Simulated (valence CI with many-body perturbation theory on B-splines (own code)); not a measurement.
## Forbidden lines of Cf93+

Computed by relativistic CI+MBPT: three valence electrons over a frozen Dirac-Fock core [He], a basis of 11 s, 11 p, 9 d, 7 f, 5 g, 2 h, 1 i functions for each j, with the one-electron correlation potential Σ1, the two-electron term Σ2, the three-electron term Σ3, Breit, model QED; selected CI, second order for the rest (own B-spline code, finite nucleus).

No measured spectrum was set against this ion. As an estimate, large intervals hold to a few tenths of a per cent, small ones and those within an open d or f shell to about a per cent.

Lines 1 to 50 of 56 in falling wavelength, among levels below 29703 eV, chosen from the decays that carry over 1 % of a level's rate. Wavelengths and rates use the calculated energies. Electric multipoles are in the length gauge, E1 and E2 with the static RPA response of the core. S is in atomic units (e²a₀⁴ for E2 and M2, e²a₀⁶ for E3), for M1 in squared Bohr magnetons. Weak lines are less certain than strong ones. Lines between different terms over intervals too small for the method are left out, as are lines whose strength nearly cancels. The highest levels of a list are the least certain.

Levels are named by their leading jj configuration (3d3/2^4 stands for four electrons in 3d with j = 3/2), which in mixed levels can hold well under half, so a name can repeat and another be missing. Letters in brackets count levels of one name in rising energy.

| λ vac (Å) | Upper | Lower | Type | A (s⁻¹) | S (a.u.) |
| --- | --- | --- | --- | --- | --- |
| 2.267 | (2s 2p1/2 2p3/2) J=3/2 [a] | (2s 2p1/2^2) J=1/2 | M1 | 8.21e+11 | 1.42e+00 |
| 2.250 | (2s 2p1/2 2p3/2) J=5/2 | (2s 2p1/2^2) J=1/2 | E2 | 1.76e+10 | 5.43e-06 |
| 2.225 | (2s 2p3/2 3p3/2) J=7/2 | (2s 2p1/2 3p3/2) J=5/2 | M1 | 7.33e+11 | 2.40e+00 |
| 2.225 | (2s 2p3/2 3d5/2) J=9/2 | (2s 2p1/2 3d5/2) J=7/2 | M1 | 7.38e+11 | 3.01e+00 |
| 2.221 | (2s 2p3/2^2) J=5/2 | (2s 2p1/2 2p3/2) J=5/2 | M1 | 6.85e+11 | 1.67e+00 |
| 2.213 | (2s^2 2p3/2) J=3/2 | (2s^2 2p1/2) J=1/2 | M1 | 7.22e+11 | 1.16e+00 |
| 2.213 | (2s^2 2p3/2) J=3/2 | (2s^2 2p1/2) J=1/2 | E2 | 2.31e+10 | 4.38e-06 |
| 2.078 | (2s 2p1/2 2p3/2) J=5/2 | (2s^2 2p1/2) J=1/2 | M2 | 3.55e+09 | 7.38e-07 |
| 0.7865 | (2s 2p1/2 3p1/2) J=1/2 [a] | (2s 2p1/2 2p3/2) J=3/2 [a] | E2 | 1.22e+13 | 6.55e-06 |
| 0.7845 | (2s 2p3/2 3p1/2) J=3/2 [a] | (2s 2p3/2^2) J=5/2 | E2 | 7.44e+12 | 7.90e-06 |
| 0.7844 | (2s^2 3p1/2) J=1/2 | (2s^2 2p3/2) J=3/2 | E2 | 1.56e+13 | 8.28e-06 |
| 0.7844 | (2s^2 3p1/2) J=1/2 | (2s^2 2p3/2) J=3/2 | M1 | 1.25e+12 | 4.48e-02 |
| 0.7183 | (2s 2p3/2 3p3/2) J=7/2 | (2s 2p3/2^2) J=3/2 | E2 | 6.34e+11 | 8.65e-07 |
| 0.7159 | (2s 2p1/2 3p3/2) J=5/2 | (2s 2p1/2 2p3/2) J=3/2 [b] | E2 | 2.18e+12 | 2.19e-06 |
| 0.7114 | (2s 2p3/2 3p3/2) J=7/2 | (2s 2p3/2^2) J=5/2 | E2 | 6.10e+12 | 7.94e-06 |
| 0.7110 | (2s 2p1/2 3p3/2) J=5/2 | (2s 2p1/2 2p3/2) J=5/2 | E2 | 4.74e+12 | 4.62e-06 |
| 0.7108 | (2s 2p1/2 3p3/2) J=3/2 [a] | (2s 2p1/2 2p3/2) J=3/2 [a] | E2 | 6.27e+12 | 4.06e-06 |
| 0.7107 | (2s 2p3/2 3p3/2) J=1/2 [b] | (2s 2p3/2^2) J=3/2 | E2 | 1.07e+13 | 3.45e-06 |
| 0.7100 | (2s^2 3p3/2) J=3/2 | (2s^2 2p3/2) J=3/2 | E2 | 8.58e+12 | 5.53e-06 |
| 0.7040 | (2s 2p3/2 3p3/2) J=1/2 [b] | (2s 2p3/2^2) J=5/2 | E2 | 3.21e+12 | 9.92e-07 |
| 0.6930 | (2s 2p3/2 3d5/2) J=9/2 | (2s 2p3/2^2) J=5/2 | M2 | 8.57e+11 | 1.22e-06 |
| 0.6930 | (2s 2p3/2 3d5/2) J=9/2 | (2s 2p3/2^2) J=5/2 | E3 | 5.59e+10 | 1.37e-07 |
| 0.5403 | (2s 2p1/2 3p3/2) J=5/2 | (2s 2p1/2^2) J=1/2 | E2 | 8.27e+12 | 2.04e-06 |
| 0.5389 | (2s 2p3/2 3p3/2) J=7/2 | (2s 2p1/2 2p3/2) J=5/2 | E2 | 4.22e+12 | 1.37e-06 |
| 0.5389 | (2s 2p3/2 3p3/2) J=7/2 | (2s 2p1/2 2p3/2) J=5/2 | M1 | 6.68e+11 | 3.10e-02 |
| 0.5379 | (2s 2p3/2 3p3/2) J=7/2 | (2s 2p1/2 2p3/2) J=3/2 [a] | E2 | 7.14e+12 | 2.29e-06 |
| 0.5375 | (2s^2 3p3/2) J=3/2 | (2s^2 2p1/2) J=1/2 | E2 | 1.11e+13 | 1.78e-06 |
| 0.5373 | (2s 2p3/2 3p3/2) J=1/2 [b] | (2s 2p1/2 2p3/2) J=3/2 [b] | E2 | 1.00e+13 | 8.02e-07 |
| 0.5294 | (2p1/2 2p3/2 3d3/2) J=5/2 [a] | (2s 2p1/2 2p3/2) J=1/2 | E2 | 2.19e+13 | 4.88e-06 |
| 0.5291 | (2s 2p1/2 3d3/2) J=3/2 [a] | (2s^2 2p1/2) J=1/2 | E2 | 1.77e+13 | 2.62e-06 |
| 0.5290 | (2p1/2 2p3/2 3d3/2) J=7/2 | (2s 2p1/2 2p3/2) J=3/2 [b] | E2 | 3.66e+13 | 1.08e-05 |
| 0.5283 | (2s 2p1/2 3d3/2) J=5/2 | (2s^2 2p1/2) J=1/2 | E2 | 5.53e+13 | 1.22e-05 |
| 0.5282 | (2s 2p3/2 3d5/2) J=9/2 | (2s 2p1/2 2p3/2) J=5/2 | M2 | 5.27e+11 | 1.94e-07 |
| 0.5282 | (2s 2p3/2 3d5/2) J=9/2 | (2s 2p1/2 2p3/2) J=5/2 | E3 | 7.32e+10 | 2.67e-08 |
| 0.5279 | (2p1/2^2 3d3/2) J=3/2 | (2s 2p1/2^2) J=1/2 | E2 | 7.49e+13 | 1.10e-05 |
| 0.5273 | (2s 2p3/2 3d5/2) J=9/2 | (2s 2p1/2 2p3/2) J=3/2 [a] | E3 | 1.55e+11 | 5.58e-08 |
| 0.5267 | (2p1/2 2p3/2 3d3/2) J=5/2 [a] | (2s 2p1/2 2p3/2) J=5/2 | E2 | 1.98e+13 | 4.30e-06 |
| 0.5264 | (2p1/2 2p3/2 3d3/2) J=7/2 | (2s 2p1/2 2p3/2) J=5/2 | E2 | 3.20e+13 | 9.25e-06 |
| 0.5258 | (2p1/2 2p3/2 3d3/2) J=5/2 [a] | (2s 2p1/2 2p3/2) J=3/2 [a] | E2 | 3.23e+13 | 6.96e-06 |
| 0.5257 | (2p1/2 2p3/2 3d3/2) J=3/2 [a] | (2s 2p1/2 2p3/2) J=3/2 [a] | E2 | 5.61e+13 | 8.04e-06 |
| 0.5254 | (2p1/2 2p3/2 3d3/2) J=7/2 | (2s 2p1/2 2p3/2) J=3/2 [a] | E2 | 6.63e+12 | 1.90e-06 |
| 0.5254 | (2p1/2 2p3/2 3d3/2) J=1/2 [a] | (2s 2p1/2 2p3/2) J=3/2 [a] | E2 | 6.78e+13 | 4.85e-06 |
| 0.5196 | (2p1/2^2 3p3/2) J=3/2 | (2s^2 2p1/2) J=1/2 | E2 | 5.11e+13 | 6.91e-06 |
| 0.5195 | (2s 2p3/2 3d5/2) J=5/2 [a] | (2s^2 2p3/2) J=3/2 | E2 | 3.97e+13 | 8.05e-06 |
| 0.5192 | (2s 2p1/2 3d5/2) J=5/2 [b] | (2s^2 2p1/2) J=1/2 | E2 | 7.85e+13 | 1.59e-05 |
| 0.5191 | (2p1/2^2 3d5/2) J=5/2 | (2s 2p1/2^2) J=1/2 | E2 | 7.53e+13 | 1.52e-05 |
| 0.5189 | (2s 2p3/2 3d5/2) J=3/2 [a] | (2s^2 2p3/2) J=3/2 | E2 | 8.43e+13 | 1.13e-05 |
| 0.5187 | (2s 2p1/2 3d5/2) J=3/2 | (2s^2 2p1/2) J=1/2 | E2 | 4.60e+13 | 6.17e-06 |
| 0.5186 | (2s 2p3/2 3d5/2) J=1/2 | (2s^2 2p3/2) J=3/2 | E2 | 5.46e+13 | 3.66e-06 |
| 0.5182 | (2s^2 4f7/2) J=7/2 | (2s^2 2p3/2) J=3/2 | E2 | 7.93e+13 | 2.12e-05 |

Cost: the run behind this took 2.3 min of wall time on one thread of Arm Neoverse V1. The host was shared, so the time is rough.
